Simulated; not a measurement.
The numbers below are computed, except where a source is named.
All-electron atom: Lr XXXIX in [Kr] 4d10 4f14 5s2 5p3. Code: a radial shooting solver on a logarithmic mesh with Libxc functionals. Model: Dirac Kohn-Sham, relativistic LDA (MacDonald-Vosko exchange, VWN5 correlation), spin-unpolarised, spherical densities, finite nucleus; open shells fill j = l - 1/2 first; Fermi nuclear charge, rms radius 5.95 fm (estimated from 0.836 A^(1/3) + 0.57 fm).

Normalised radial functions P(r) = r R(r) (large component), r in bohr:

r,5p3/2
0.0008225,0.0040
0.001063,0.0064
0.001384,0.0102
0.001787,0.0161
0.002309,0.0251
0.003006,0.0394
0.003883,0.0605
0.005056,0.0926
0.006531,0.1374
0.008505,0.2011
0.01099,0.2813
0.01419,0.3759
0.01848,0.4743
0.02387,0.5406
0.03108,0.5282
0.04015,0.3809
0.05186,0.0702
0.06753,-0.3631
0.08724,-0.6982
0.1136,-0.6590
0.1467,-0.0985
0.1895,0.6958
0.2468,1.0305
0.3188,0.3729
0.4151,-0.9050
0.5363,-1.6426
0.6983,-1.3189
0.902,-0.5671
1.165,-0.1234
1.517,-0.0108

5p3/2: eigenvalue -1377.5 eV, 3 radial nodes at r = 0.0543, 0.152, 0.346 bohr, <r> = 0.560 bohr, 90 % of the charge inside 0.783 bohr.

The calculation behind this took 0.12 s of wall time on one thread (processor not recorded).
